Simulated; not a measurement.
Several starts with the same atoms were relaxed. Cl2H6Si3, drawn as [SiH3][Si@H](Cl)[SiH2]Cl. Multiplicity 1 throughout.

Atoms are numbered as in this geometry, which each start damages in one way:

```xyz
11

Si     1.8834    -0.2316     0.2279
Si     0.0011     0.7442    -0.4689
Cl    -0.1885     2.6213     0.4379
Si    -1.7369    -0.5341     0.1014
Cl    -3.5086     0.3787    -0.5388
H      2.0090    -1.5527    -0.4050
H      1.8350    -0.3890     1.6890
H      3.0338     0.6063    -0.1409
H      0.0376     0.9022    -1.9301
H     -1.6019    -1.8525    -0.5353
H     -1.7640    -0.6926     1.5628
```
Charge 0, spin multiplicity 1.

Calculation: PBE0/def2-TZVP, restricted.

|  | start | first stationary point | final structure | point group | ΔE (kcal/mol) |
|---|---|---|---|---|---|
| A | every atom displaced at random, sigma 0.45 A | minimum | same bonds | C1 | 0.0 |
| B | every atom displaced at random, sigma 0.30 A | minimum | same bonds | C1 | 0.0 |
| C | every atom displaced at random, sigma 0.10 A | minimum | same bonds | C1 | 0.0 |
| D | every atom displaced at random, sigma 0.20 A | minimum | same bonds | C1 | 0.0 |
| E | H6 moved onto Si4 | minimum of the loosely bound pieces | complex of ClH3Si2 + ClH3Si (closest contact H···H 3.2 Å), [SiH2]=[SiH]Cl.[SiH3]Cl | C1 | 49.1 |
| F | bond Si1-H8 stretched by 1.4 A | minimum | same bonds | C1 | 0.0 |
| G | H11 moved onto Si2 | very flat minimum | complex of Cl2H2Si2 + H4Si (closest contact Si···H 2.7 Å) | C1 | 49.1 |

ΔE is the electronic energy of the final structure above the lowest one found. Bonds are judged by distance (1.2 times the sum of covalent radii, 1.32 for bridging hydrogen, 1.5 where pieces are held stiffly; atoms across a flat four-ring of two O, N, S or halogen bridges, and doubly bridged s-block atoms, are not joined). An optimiser finds the nearest stationary point, so a lower structure may exist.
E, G: Distances between the pieces and their soft modes are only loosely converged.
